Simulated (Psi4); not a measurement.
HS (SMILES [SH]), doublet, geometry from GFN2-xTB.

Input for Psi4:
```
memory 2 GB

molecule mol {
0 2
  S    -0.000000   -0.000000   -0.078263
  H     0.000000    0.000000    1.252213
}

set basis pcseg-1
set reference uks

energy('pbe0')
print_variables()
```

What is the computed number of basis functions (PBE0/pcseg-1 (Psi4 1.11))?

23

What is the computed <S^2> (PBE0/pcseg-1)?

0.753

Give the dipole moment at the level PBE0/pcseg-1.

1.12 D

Estimate the nuclear repulsion energy that PBE0/pcseg-1 returns for this input.

6.3638 Eh

What total energy does PBE0/pcseg-1 give?

-398.582578 Ha

These values belong to the state on which the SCF converged, which isn't shown to be the lowest.
